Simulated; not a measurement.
All-electron atom: F1.25+ in [He] 2s2 2p(up 2.25, down 1.5) (fractional occupations, a model configuration). Calculated with a radial shooting solver on a logarithmic mesh with Libxc functionals: non-relativistic Kohn-Sham, TPSS, spin-polarised, spherical densities, point nucleus; meta-GGA in the generalised Kohn-Sham scheme.

Normalised radial functions P(r) = r R(r), r in bohr:

| r | 2s up | 2p up | 2p down |
|---|---|---|---|
| 0.01143 | 0.1322 | 0.0029 | 0.0029 |
| 0.01408 | 0.1588 | 0.0044 | 0.0043 |
| 0.0172 | 0.1885 | 0.0064 | 0.0064 |
| 0.02117 | 0.2236 | 0.0096 | 0.0095 |
| 0.02607 | 0.2630 | 0.0142 | 0.0141 |
| 0.03209 | 0.3059 | 0.0210 | 0.0208 |
| 0.0392 | 0.3490 | 0.0304 | 0.0300 |
| 0.04826 | 0.3934 | 0.0444 | 0.0438 |
| 0.05942 | 0.4333 | 0.0641 | 0.0633 |
| 0.07258 | 0.4622 | 0.0905 | 0.0894 |
| 0.08936 | 0.4751 | 0.1280 | 0.1264 |
| 0.11 | 0.4612 | 0.1784 | 0.1761 |
| 0.1355 | 0.4103 | 0.2442 | 0.2410 |
| 0.1654 | 0.3175 | 0.3238 | 0.3195 |
| 0.2037 | 0.1688 | 0.4238 | 0.4182 |
| 0.2508 | -0.0326 | 0.5390 | 0.5317 |
| 0.3063 | -0.2662 | 0.6583 | 0.6492 |
| 0.3771 | -0.5292 | 0.7819 | 0.7707 |
| 0.4643 | -0.7783 | 0.8899 | 0.8778 |
| 0.5717 | -0.9688 | 0.9617 | 0.9502 |
| 0.6983 | -1.0581 | 0.9784 | 0.9689 |
| 0.8597 | -1.0355 | 0.9329 | 0.9279 |
| 1.059 | -0.9050 | 0.8270 | 0.8276 |
| 1.293 | -0.7085 | 0.6795 | 0.6850 |
| 1.592 | -0.4784 | 0.5003 | 0.5099 |
| 1.96 | -0.2757 | 0.3273 | 0.3390 |
| 2.413 | -0.1331 | 0.1875 | 0.1982 |
| 2.947 | -0.0539 | 0.0939 | 0.1016 |
| 3.629 | -0.0162 | 0.0372 | 0.0415 |

2s up: eigenvalue -53.691 eV, 1 radial node at r = 0.243 bohr, <r> = 0.945 bohr, 90 % of the charge inside 1.50 bohr. 2p up: eigenvalue -34.090 eV, 0 radial nodes, <r> = 0.952 bohr, 90 % of the charge inside 1.61 bohr. 2p down: eigenvalue -32.386 eV, 0 radial nodes, <r> = 0.968 bohr, 90 % of the charge inside 1.65 bohr.

The calculation behind this took 0.15 s of wall time on one thread (processor not recorded).
